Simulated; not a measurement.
Basis sets compared for W(C6H5Cl)(CO)3 (C9H5ClO3W). Charge 0, multiplicity 1. Geometry r2SCAN-D4/def2-SVP. The program on 2 threads of AMD EPYC 7R13 on a shared host and a share (18 GiB) of an NVIDIA H100 80GB HBM3; times are rough, and most runs start from earlier orbitals.

```
atom   x (Å)   y (Å)   z (Å)
  W1  -0.355   0.431   0.458
  C2   1.043   0.295  -1.444
 Cl3   1.684   1.591  -2.403
  C4  -0.199  -0.291  -1.818
  C5  -0.709  -1.356  -1.020
  C6   0.042  -1.892   0.062
  C7   1.266  -1.264   0.425
  C8   1.807  -0.198  -0.349
  H9  -0.752   0.096  -2.674
 H10  -1.679  -1.790  -1.274
 H11  -0.351  -2.722   0.652
 H12   1.826  -1.627   1.290
 H13   2.765   0.260  -0.099
 C14  -0.323   2.415   0.309
 O15  -0.261   3.564   0.165
 C16  -0.106   0.640   2.420
 O17   0.077   0.717   3.563
 C18  -2.313   0.553   0.789
 O19  -3.462   0.578   0.947
```

In the def2 sets W takes a core potential; there is no spin–orbit coupling. Single mean-field runs in def2-TZVP are fitted with def2-universal-jkfit.

```json
{"level": "PBE-D4/def2-SVP", "functions": "243", "energy (Eh)": "-1097.7052", "HOMO (eV)": "-5.31", "LUMO (eV)": "-2.51", "wall time": "7.5 s"}
{"level": "PBE0-D4/def2-SVP", "functions": "243", "energy (Eh)": "-1097.6767", "HOMO (eV)": "-6.20", "LUMO (eV)": "-1.79", "wall time": "6 s"}
```

Task: Estimate the rows for PBE-D4/def2-TZVP (with forces), PBE0-D4/def2-TZVP.

Result: 
```json
{"level": "PBE-D4/def2-TZVP (with forces)", "functions": "479", "energy (Eh)": "-1098.5220", "HOMO (eV)": "-5.38", "LUMO (eV)": "-2.61", "wall time": "6 s"}
{"level": "PBE0-D4/def2-TZVP", "functions": "479", "energy (Eh)": "-1098.4934", "HOMO (eV)": "-6.21", "LUMO (eV)": "-1.83", "wall time": "9.5 s"}
```
